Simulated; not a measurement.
Removal energies from the rutherfordium ion Rf29+, [Xe] 4f14 5d(3/2: 4, 5/2: 3), by Delta-SCF beside the eigenvalue of the level emptied. Calculated with a radial shooting solver on a logarithmic mesh with Libxc functionals: Dirac Kohn-Sham, PBE, spin-unpolarised, spherical densities, finite nucleus; Fermi nuclear charge, rms radius of each element as measured or else 0.836 A^(1/3) + 0.57 fm. Sub-shells are occupied by j as written (lower j first in brackets).

removed from                                       final configuration  Delta-SCF (eV)  -eigenvalue (eV)
5d5/2                                     [Xe] 4f14 5d(3/2: 4, 5/2: 2)          899.77            881.49
5d3/2                                     [Xe] 4f14 5d(3/2: 3, 5/2: 3)          924.57            905.82
5p3/2         [Kr] 4d10 4f14 5s2 5p(1/2: 2, 3/2: 3) 5d(3/2: 4, 5/2: 3)          1062.0            1042.6
5p1/2         [Kr] 4d10 4f14 5s2 5p(1/2: 1, 3/2: 4) 5d(3/2: 4, 5/2: 3)          1208.6            1187.1

Run times: 5 timed runs behind this needed 0.2 to 0.21 s of wall time each (median 0.2 s), on one thread (processor not recorded).
